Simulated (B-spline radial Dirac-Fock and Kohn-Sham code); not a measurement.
Radiative decay of the L3 hole in Ac

System: the Ac atom in the configuration [Rn] 6d1 7s2.

Model: one-electron (LDA, Dirac) transition rates at Dirac-Fock energies. Program: a radial B-spline solver.

| line | multipole | energy (eV) | rate (s⁻¹) | share (%) | tabulated share (%) |
| --- | --- | --- | --- | --- | --- |
| L3-M1 | E1 | 10860.9 | 2.02e+14 | 4.35 | 4.46 |
| L3-M2 | E2 | 11207.5 | 2.54e+12 | 0.0548 | – |
| L3-M3 | E2 | 11947.7 | 2.30e+12 | 0.0496 | – |
| L3-M4 | E1 | 12498.6 | 3.60e+14 | 7.75 | 7.73 |
| L3-M5 | E1 | 12649.1 | 3.16e+15 | 68.1 | 67.9 |
| L3-N1 | E1 | 14594.1 | 5.15e+13 | 1.11 | 1.13 |
| L3-N4 | E1 | 15189.4 | 7.02e+13 | 1.51 | 1.53 |
| L3-N5 | E1 | 15224.9 | 6.41e+14 | 13.8 | 13.9 |
| L3-N7 | E2 | 15562.2 | 4.49e+12 | 0.0967 | – |
| L3-O1 | E1 | 15591.5 | 1.28e+13 | 0.275 | 0.276 |
| L3-O4 | E1 | 15785.9 | 1.26e+13 | 0.271 | – |
| L3-O5 | E1 | 15792.1 | 1.15e+14 | 2.47 | – |
| L3-P1 | E1 | 15829.4 | 2.60e+12 | 0.0561 | – |
| L3-P5 | E1 | 15873.3 | 1.06e+12 | 0.0228 | – |

The listed lines hold 99.9 % of the radiative rate. The radiative width is 3.06 eV in the length form and 3.10 eV in the velocity form; the two differ because the transition energies are not eigenvalue differences of the potential that gave the orbitals. Tabulated shares: Scofield radiative rates as tabulated in xraylib 4.2.

Values without a named source are computed, but for edge energies of neutral atoms, which are taken from tables.
